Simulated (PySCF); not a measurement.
Exercise with solution: oscillator strength and radiative lifetime

Al(F)3(SH2) (AlF3H2S), SMILES S.[F][Al]([F])[F] (of its parts, which are bonded in the computed structure), neutral, multiplicity 1.

Coordinates come from a B3LYP-D3(BJ)/def2-SVP optimisation.

TDDFT-M06-2X/def2-SVPD (PySCF 2.14.0) puts the first singlet state with f over 0.02 at 7.85 eV (vertical), with the transition dipole (0.540, -0.142, 0.000) in atomic units.

Task: Find the oscillator strength, the wavelength and the radiative lifetime that this transition would have in vacuum if emission retraced absorption.

Result: 
|μ|² = 0.3118 au, so |μ| = 1.42 D. ΔE = 7.85/27.211 = 0.2885 hartree. f = (2/3) ΔE |μ|² = 0.060 (the program prints 0.060).
λ = 1239.84/7.85 = 158 nm; ν = 63314 cm⁻¹.
Einstein's coefficient A = 0.6670 ν² f s⁻¹ (ν in cm⁻¹) = 1.6e8 s⁻¹, so τ = 1/A = 6.2 ns. This state is S2; the lower singlet has f = 0.000. The figure is the radiative limit of this one transition; relaxation, internal conversion, crossing to triplets and a medium change what is measured.
